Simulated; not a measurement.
Species: Bk II. Configuration: [Rn] 5f9 7s1 (the NIST ground configuration). Calculated with a radial shooting solver on a logarithmic mesh with Libxc functionals: Dirac Kohn-Sham, BLYP, spin-unpolarised, spherical densities, finite nucleus; open shells fill j = l - 1/2 first; Fermi nuclear charge, rms radius 5.82 fm (estimated from 0.836 A^(1/3) + 0.57 fm).

Spin-orbit splittings of the eigenvalues, e(l+1/2) - e(l-1/2), with zeta = 2 splitting/(2l+1) and mean radii in bohr:

\begin{tabular}{lrrrrr}
shell & occ. & splitting (eV) & zeta (eV) & <r> j=l-1/2 & <r> j=l+1/2 \\ \hline
2p & 6 & 4997 & 3332 & 0.04176 & 0.05270 \\
3p & 6 & 1167 & 778.2 & 0.1271 & 0.1467 \\
3d & 10 & 229.4 & 91.76 & 0.1260 & 0.1317 \\
4p & 6 & 312.4 & 208.3 & 0.2909 & 0.3288 \\
4d & 10 & 56.35 & 22.54 & 0.3234 & 0.3344 \\
4f & 14 & 15.33 & 4.380 & 0.3190 & 0.3243 \\
5p & 6 & 78.64 & 52.42 & 0.6219 & 0.7023 \\
5d & 10 & 11.69 & 4.677 & 0.7745 & 0.8025 \\
5f & 9 & 1.446 & 0.4132 & 1.226 & 1.278 \\
6p & 6 & 12.07 & 8.048 & 1.493 & 1.767 \\
\end{tabular}

The calculation behind this took 0.22 s on one thread (processor not recorded).
